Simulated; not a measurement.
Neutral oganesson, configuration [Rn] 5f14 6d9 7s2 7p6 6f1 (a chosen configuration; the ground configuration is not known). Calculated with a radial shooting solver on a logarithmic mesh with Libxc functionals: Dirac Kohn-Sham, LDA (Slater exchange, Perdew-Wang correlation), spin-unpolarised, spherical densities, finite nucleus; open shells are shared between the two j in proportion to 2j + 1; Fermi nuclear charge, rms radius 6.14 fm (estimated from 0.836 A^(1/3) + 0.57 fm).

Spin-orbit splittings of the eigenvalues, e(l+1/2) - e(l-1/2), with zeta = 2 splitting/(2l+1) and mean radii in bohr:

| shell | occ. | splitting (eV) | zeta (eV) | <r> j=l-1/2 | <r> j=l+1/2 |
|---|---|---|---|---|---|
| 2p | 6 | 14760 | 9838 | 0.02739 | 0.04196 |
| 3p | 6 | 3602 | 2401 | 0.08870 | 0.1147 |
| 3d | 10 | 569.6 | 227.8 | 0.09741 | 0.1042 |
| 4p | 6 | 1045 | 696.6 | 0.2025 | 0.2493 |
| 4d | 10 | 157.7 | 63.09 | 0.2401 | 0.2519 |
| 4f | 14 | 47.22 | 13.49 | 0.2307 | 0.2362 |
| 5p | 6 | 312.4 | 208.3 | 0.4109 | 0.4999 |
| 5d | 10 | 42.25 | 16.90 | 0.5220 | 0.5468 |
| 5f | 14 | 9.825 | 2.807 | 0.6058 | 0.6198 |
| 6p | 6 | 75.23 | 50.15 | 0.8432 | 1.050 |
| 6d | 9 | 7.256 | 2.902 | 1.244 | 1.321 |
| 6f | 1 | 0.001133 | 0.0003239 | 16.77 | 16.83 |
| 7p | 6 | 10.85 | 7.235 | 1.997 | 2.677 |
| 7d | 0 | 0.3385 | 0.1354 | 4.637 | 5.091 |
| 7f | 0 | 0.002310 | 0.0006600 | 28.19 | 28.62 |

Run time: the calculation behind this took 0.29 s of wall time on one thread (processor not recorded).
